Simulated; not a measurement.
Values are calculated unless marked as measured or tabulated.
Q: At2+, configuration [Hg] 6p3. Code: a radial shooting solver on a logarithmic mesh with Libxc functionals. Model: Dirac Kohn-Sham, PBEsol, spin-unpolarised, spherical densities, point nucleus; open shells fill j = l - 1/2 first. Some entries of the table are withheld. Estimate them.

orbital  occ.  eigenvalue (eV)  r(max) (bohr)
1s1/2       2        -95744.77       0.009292
2s1/2       2        -17355.94        0.05454
2p1/2       2        -16689.38        0.03965
2p3/2       4        -14089.99        0.04772
3s1/2       2        -4247.524         0.1536
3p1/2       2              (1)         0.1428
3p3/2       4              (2)         0.1590
3d3/2       4        -2870.644         0.1231
3d5/2       6        -2747.438         0.1275
4s1/2       2              (3)         0.3439
4p1/2       2        -881.8242         0.3409
4p3/2       4        -735.3921         0.3734
4d3/2       4        -521.6511            (4)
4d5/2       6        -494.3533            (5)
4f5/2       6        -215.7241         0.3253
4f7/2       8        -209.2289         0.3297
5s1/2       2        -204.1165         0.7367
5p1/2       2        -156.9209         0.7672
5p3/2       4        -126.9948         0.8419
5d3/2       4         -59.9961         0.9499
5d5/2       6         -56.0577         0.9780
6s1/2       2         -36.6573          1.696
6p1/2       2              (6)          1.921
6p3/2       1              (7)          2.143

A: 
(1) 3p1/2 eigenvalue (eV): -3946.187
(2) 3p3/2 eigenvalue (eV): -3360.235
(3) 4s1/2 eigenvalue (eV): -1013.883
(4) 4d3/2 r(max) (bohr): 0.3632
(5) 4d5/2 r(max) (bohr): 0.3729
(6) 6p1/2 eigenvalue (eV): -25.4366
(7) 6p3/2 eigenvalue (eV): -21.6827

Cost: the calculation behind this needed 0.26 s on one thread (processor not recorded).
